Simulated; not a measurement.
The first iterations of a band of CH6OSn (9 atoms, charge 0, multiplicity 1).

Method: RKS PBE-D4/def2-SVP.

```
movable images  : 5
climbing image  : yes
spring          : 5.0 eV/Å²
optimiser       : quadratic models (default)
start path      : through a guess of the saddle point
force threshold : 0.03 eV/Å
iteration limit : 60
end points      : relaxed
```

Initial state:

```xyz
9
Properties=species:S:1:pos:R:3
Sn 0.168 -0.067 0.034
H 0.304 -0.068 1.769
H 1.698 0.151 -0.735
O -0.824 1.595 -0.549
H -1.655 1.681 -0.044
C -0.871 -1.833 -0.676
H -1.847 -1.936 -0.164
H -1.035 -1.748 -1.767
H -0.258 -2.732 -0.468
```

Final state:

```xyz
9
Properties=species:S:1:pos:R:3
Sn 0.233 0.265 -1.374
H 1.216 -0.660 1.370
H 1.687 -0.062 1.248
O -1.209 1.576 -0.788
H -1.965 1.098 -0.390
C -0.909 -1.557 -0.738
H -1.454 -1.382 0.215
H -1.662 -1.791 -1.522
H -0.257 -2.446 -0.618
```

| iteration | highest image above the first end (eV) | largest band force component (eV/Å) |
| --- | --- | --- |
| 1 | 4.089 | 4.446 |
| 2 | 3.139 | 1.516 |
| 3 | 2.692 | 1.358 |
| 4 | 2.459 | 1.454 |
| 5 | 1.822 | 0.519 |
| 6 | 1.948 | 0.593 |

Problem. Does the band converge within its limit, and where does its top end?

Solution. The forces met the threshold. It ended after 19 iterations with the highest image 2.050 eV above the first end. Beside the main top the profile has a ripple of under 15 meV (maxima at images 1, 3), which may be a very shallow well or noise. Neighbouring images differ by up to 2.0 eV, so the band resolves the path poorly. A vibrational analysis at the climbing image gives one clearly imaginary mode, 1131i cm⁻¹: a first-order saddle point. The orbitals stay closed-shell, which can raise the energy where a bond breaks towards radicals; this wasn't checked here.

Run time: 98 s on 2 threads of Arm Neoverse V2, with other jobs on the host, peak memory 0.12 GiB.
